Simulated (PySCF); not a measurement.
Structure problem from calculated spectra and properties.

Formula: C10H10Cl4N2Si.

| Quantity | Value |
| --- | --- |
| 13C NMR | chemical shifts (computed TMS as zero) by class: 156.8 (4 C), 146.5 (2 C), 126.7 (4 C) ppm [GIAO PBE0/pcSseg-1] |
| UV, strongest line | among the 10 lowest singlet transitions: S3/S4 at 5.26 eV (236 nm, f = 0.069 summed over these states) [TDDFT wB97X-D/def2-SVPD] |
| Dipole | 0.00 D by symmetry (numerical residue 0.01 D) [wB97X-D/def2-SVPD] |
| Polarisability | 205.1 au [wB97X-D/def2-SVPD] |
| NMR, other nuclei | isotropic shieldings of nuclei other than C and H, by class: -42 (2 N), 494 (1 Si), 676 (4 Cl) ppm [GIAO PBE0/pcSseg-1] |
| Rotational structure | rotational constants A, B, C: 0.603, 0.212, 0.212 GHz [PBE0-D3(BJ)/def2-SVP] |
| UV, first state | lowest singlet excitation: 5.12 eV (242 nm, f = 0.005 summed over 2 states within 0.01 eV) [TDDFT wB97X-D/def2-SVPD] |
| 1H NMR | chemical shifts (computed TMS as zero) by class: 10.03 (4 H), 7.90 (2 H), 7.44 (4 H) ppm [GIAO PBE0/pcSseg-1] |

Electronic properties: PySCF, gas phase, density fitting. Levels stand in brackets. NMR shifts are as computed; neighbouring signals can stand in another order in a measured spectrum. One conformer (not necessarily the lowest) at the PBE0-D3(BJ)/def2-SVP geometry, without solvent, vibrations or thermal averaging. NMR values are class means; diastereotopic atoms form classes of their own.

Question: Propose a structure and show how it fits.

Answer: 10 carbons fall into 3 classes; from least to most shielded: carbon bonded to C, N and H (156.8 ppm, 4 C), carbon bonded to 2 C and H (146.5 ppm, 2 C), carbon bonded to 2 C and H (126.7 ppm, 4 C). Hydrogen classes from least to most shielded: 4 H on 4 like atoms (carbon bonded to C, N and H) (10.03 ppm), 2 H on 2 like atoms (carbon bonded to 2 C and H) (7.90 ppm), 4 H on 4 like atoms (carbon bonded to 2 C and H) (7.44 ppm). The other shieldings belong to: -42 ppm, nitrogen bonded to 2 C and Si; 494 ppm, silicon bonded to 4 Cl and 2 N; 676 ppm, chlorine bonded to Si. The vanishing dipole is forced by symmetry. The optimised geometry has point group D2d and is a prolate symmetric top. Structure: trans-Si(py)2Cl4 (`Cl[Si](Cl)(Cl)(Cl)(<-n1ccccc1)<-n1ccccc1`). The assignments are read from this structure; whether some other isomer fits the data as well wasn't checked.

Wall-clock times with 27 atoms in the input: PBE0/pcSseg-1 NMR shielding, 2.1 min; TDDFT wB97X-D/def2-SVPD, 3.7 min; PBE0-D3(BJ)/def2-SVP geometry optimisation, 10 min. They ran on 2 threads of Intel Xeon 6975P-C. Each time covers all that its run computed. The hosts were shared with other jobs.
